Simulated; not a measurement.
Pm55+, 6 electrons, occupied as [He] 2s1 2p3 (not the ground configuration).

All-electron calculation, Dirac Kohn-Sham, PBEsol, spin-unpolarised, spherical densities, finite nucleus; open shells fill j = l - 1/2 first; Fermi nuclear charge, rms radius 4.962 fm. Program: a radial shooting solver on a logarithmic mesh with Libxc functionals.

Energy parts (hartree):
| part | energy |
|---|---|
| total | -5665.1912 |
| kinetic | 6312.0583 |
| electron-nucleus | -12196.5518 |
| Hartree | 287.8694 |
| exchange-correlation | -68.5671 |

Orbitals (lengths in bohr, moments of r in powers of bohr; r(90%) holds 90 % of the orbital's charge):
orbital  occ.  eigenvalue (hartree)      <r>      <r^4>  r(90%)
1s1/2       2             -1847.425  0.02312  1.396e-06  0.0417
2s1/2       1             -437.6524  0.09462  0.0001892   0.146
2p1/2       2             -429.3555  0.07864  0.0001130   0.129
2p3/2       1             -406.5476  0.08457  0.0001419   0.136
3s1/2       0             -186.3294   0.2213   0.004542   0.321
3p1/2       0             -183.6302   0.2066   0.003706   0.307
3p3/2       0             -177.1236   0.2151   0.004290   0.318
3d3/2       0             -174.4126   0.1821   0.002367   0.276
3d5/2       0             -172.6468   0.1849   0.002487   0.279

The highest occupied level is 2p3/2 at -11062.7 eV. The electron density at the nucleus is 4.544e+05 e/bohr^3. Summed over all electrons, <r^2> = 0.03582 bohr^2, which gives a Langevin (diamagnetic) susceptibility term of -0.0284 x 10^-6 cm^3/mol.

The run behind this took 0.04 s of wall time on one thread of AMD EPYC 7R43. The host was shared with other jobs, which can slow a run.
